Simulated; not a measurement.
Initial-state core-level shifts of neutral berkelium when its valence configuration changes from [Rn] 5f9 7s2. Method: scalar-relativistic Kohn-Sham, BLYP, spin-polarised, spherical densities, point nucleus; open shells are filled with parallel spins first (spin-orbit coupling, left out, can overturn this in heavy ions); computed with a radial shooting solver on a logarithmic mesh with Libxc functionals. Shifts are changes of the shell-averaged eigenvalues in eV (positive: less bound).

valence               2s       3s       3d       5s
5f7 7s2 7p2      -15.804  -16.383  -16.366  -16.075
5f9 7s1 7p1       -1.548   -1.539   -1.540   -1.544
5f8 7s2 7p1       -7.536   -7.788   -7.780   -7.698
5f7 6d2 7s2       -9.879  -10.525  -10.495  -10.226
5f8 6d1 7s2       -4.815   -5.098   -5.086   -4.998
5f9 7p2           -3.054   -3.030   -3.031   -3.044
5f9 7s1.5 7p0.5   -0.834   -0.829   -0.829   -0.831

Time and hardware: 8 timed runs behind this needed 0.5 to 0.54 s of wall time each (median 0.53 s), on one thread (processor not recorded).
